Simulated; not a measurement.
The structure below was handed to an optimiser as a first guess. GeH4Si, drawn as [SiH][GeH3].

```xyz
6

Si     1.5659    -0.7155    -0.2129
Ge    -0.6366    -0.0306    -0.0295
H      2.4539     0.3784     0.2077
H     -0.9388     0.3455     1.4436
H     -0.8698     1.2046    -0.9365
H     -1.5747    -1.1824    -0.4724
```
Charge 0, spin multiplicity 1.

Level of theory: PBE/def2-TZVP, restricted.

After 7 energy evaluations the energy has fallen by 7.15 kcal/mol and the intended bonds are there. The end point (Cs): first-order saddle, 64i cm⁻¹. The lowest imaginary mode moves mainly H3, H5, H4. The symmetry of the start probably held the run here.
A push along the imaginary mode changes the energy by only -0.01 kcal/mol: the bonds are those of the previous point (now against before: another conformation or arrangement). The end point (C1): minimum.

Final geometry:
Bonds (Å): Si1–Ge2 2.438, Si1–H3 1.539, Ge2–H4 1.554, Ge2–H5 1.560, Ge2–H6 1.551; angles (°): Ge2–Si1–H3 88.4, Si1–Ge2–H4 114.9, Si1–Ge2–H5 105.7, Si1–Ge2–H6 115.1, H4–Ge2–H5 106.2, H4–Ge2–H6 107.7, H5–Ge2–H6 106.5.

Another start of this set ends 16.0 kcal/mol lower at this level ([SiH3][GeH]; C1). Bonds are judged by distance (1.2 times the sum of covalent radii, 1.32 for bridging hydrogen, 1.5 where pieces are held stiffly; atoms across a flat four-ring of two O, N, S or halogen bridges, and doubly bridged s-block atoms, are not joined).
